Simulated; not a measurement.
Relaxation of CH5AlF2 (9 atoms, charge 0, multiplicity 1), to a largest force component of 0.03 eV/Å in at most 50 steps.

All numbers below come from RKS r2SCAN/def2-SVP.

```xyz
9
Properties=species:S:1:pos:R:3
Al 0.040 0.205 0.147
C -0.010 0.138 2.109
H -0.980 -0.194 2.519
H 0.799 -0.487 2.529
H 0.161 1.147 2.527
H 1.363 0.199 -0.715
F -1.393 0.516 -0.654
F -0.250 -2.549 0.930
H -0.273 -2.133 1.758
```

Question: Where does it end, and by what steps?

Answer: It converged. After 10 steps the energy has fallen by 0.362 eV; F8 moved furthest, 0.62 Å. Joined: Al1–F8 (2.88 → 2.06 Å).

| step | energy less start (eV) | largest force component (eV/Å) | accepted |
| --- | --- | --- | --- |
| 0 | 0.0000 | 0.337 | yes |
| 1 | -0.0870 | 1.167 | yes |
| 2 | -0.2268 | 1.238 | yes |
| 3 | -0.3312 | 0.388 | yes |
| 4 | -0.2612 | 0.784 | no |
| 5 | -0.3521 | 0.128 | yes |
| 6 | -0.3572 | 0.115 | yes |
| 7 | -0.3602 | 0.095 | yes |
| 8 | -0.3615 | 0.087 | yes |
| 9 | -0.3616 | 0.201 | yes |
| 10 | -0.3622 | 0.024 | yes |

```xyz
9
Properties=species:S:1:pos:R:3
Al 0.055 -0.070 0.276
C 0.035 0.188 2.220
H -0.892 -0.156 2.716
H 0.892 -0.279 2.737
H 0.099 1.266 2.455
H 1.367 -0.010 -0.608
F -1.398 0.206 -0.519
F -0.207 -2.107 0.493
H -0.494 -2.199 1.381
```

Whether the end is a true minimum wasn't checked by a vibrational analysis.

Run time: 12 s on 2 threads of Intel(R) Xeon(R) 6975P-C (Granite Rapids) (shared host), peak memory 0.16 GiB.
